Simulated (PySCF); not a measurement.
Numbering as in the mapped SMILES `[GeH3:1][O:2][B:3]1[O:4][CH2:5][CH2:6][O:7]1` (H(Xn): hydrogen on atom n).

Geometry: PBE0-D3(BJ)/def2-SVP; GIAO absolute shieldings from PySCF 2.14.0 with density-fitted response routines, gas phase, non-relativistic, averaged over equivalent atoms.

At CAM-B3LYP/pcSseg-1 (178 basis functions, 49 s wall time on 1 thread of an Arm Neoverse N1, shared host):
```tsv
atoms	σ (ppm)
Ge1	1400.7
O4/O7	249.9
O2	288.3
B3	75.9
C5/C6	114.9
H(Ge1)	26.29
H(C5)/H(C6)	27.17
```

Problem. What do these become at PBE0/pcSseg-1?

Solution. 
| atoms | σ at PBE0/pcSseg-1 | change |
| --- | --- | --- |
| Ge1 | 1410.8 | +10.1 |
| O4/O7 | 245.5 | -4.4 |
| O2 | 285.8 | -2.5 |
| B3 | 78.2 | +2.3 |
| C5/C6 | 117.3 | +2.4 |
| H(Ge1) | 26.19 | -0.10 |
| H(C5)/H(C6) | 27.13 | -0.04 |

The largest change is at Ge1 (germanium bonded to O, 3 H). Cost: 178 basis functions, 40 s wall time on 1 thread of an Arm Neoverse N1, shared host.

Relativistic effects, spin–orbit coupling among them, are left out; they matter for Ge and for the light atoms bonded to it.
